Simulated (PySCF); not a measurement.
In(NCMe)Me3: computed shieldings and shifts

In(NCMe)Me3, C5H12InN, point group C1.

Bonds: In1-N2, In1-C8, In1-C12, In1-C16, N2-C3, C3-C4. C4 carries H5, H6, H7; C8 carries H9, H10, H11; C12 carries H13, H14, H15; C16 carries H17, H18, H19.

GIAO calculations in PySCF on the PBE0-D3(BJ)/def2-SVP structure: isolated species, scalar relativity only through the core potential, equivalent atoms averaged; basis pcSseg-1 (def2-TZVP on In).

Problem. Give the isotropic shieldings (ppm) with KT2, PBE0.

Solution. 
| atoms | environment | KT2 | PBE0 |
| --- | --- | --- | --- |
| N2 | nitrogen bonded to C, In | 11.4 | -5.8 |
| C3 | carbon bonded to C, N | 71.8 | 61.8 |
| C4 | carbon bonded to C, 3 H | 181.5 | 183.2 |
| C8/C12/C16 | carbon bonded to In, 3 H | 191.0 | 194.4 |
| H5/H6/H7 | hydrogen on a carbon bonded to C | 29.17 | 29.28 |
| H9/H10/H11/H13/H14/H15/H17/H18/H19 | hydrogen on a carbon bonded to In | 31.46 | 31.64 |
| HOMO–LUMO gap (eV) | – | 3.97 | 6.07 |

Problem. And the chemical shifts, against references computed in the same way?

Solution. 
```
                             atoms  nucleus, reference    KT2   PBE0
                                N2            ¹⁵N, NH3  252.9  271.5
                                C3            ¹³C, TMS  111.4  122.6
                                C4            ¹³C, TMS    1.7    1.2
                        C8/C12/C16            ¹³C, TMS   -7.8  -10.0
                          H5/H6/H7             ¹H, TMS   2.01   1.99
H9/H10/H11/H13/H14/H15/H17/H18/H19             ¹H, TMS  -0.28  -0.37
```

Problem. Which part of the shielding of N2 depends on the functional?

Solution. Diamagnetic: KT2 341, PBE0 342 ppm; paramagnetic: KT2 -329, PBE0 -347 ppm. The diamagnetic part, set mainly by inner electrons, hardly moves; the paramagnetic part goes with low-lying magnetically allowed excitations and carries the spread.

In is described by an effective core potential, so it has no shielding of its own here; spin–orbit effects on the atoms bonded to it, which can be large, are absent, and the values of these neighbours are rough. Experimental scales use liquid or dissolved standards, which lie at an offset from isolated NH3 (liquid NH3: subtract about 20 ppm). Unscaled 15N shifts of sp2 nitrogen come out 20 to 40 ppm too high even then.

Wall-clock times with 19 atoms in the input: PBE0/pcSseg-1 In:def2-TZVP NMR shielding, 47 s; KT2/pcSseg-1 In:def2-TZVP NMR shielding, 53 s. They ran on one thread of Arm Neoverse V1. Each time covers all that its run computed. The hosts were shared with other jobs.
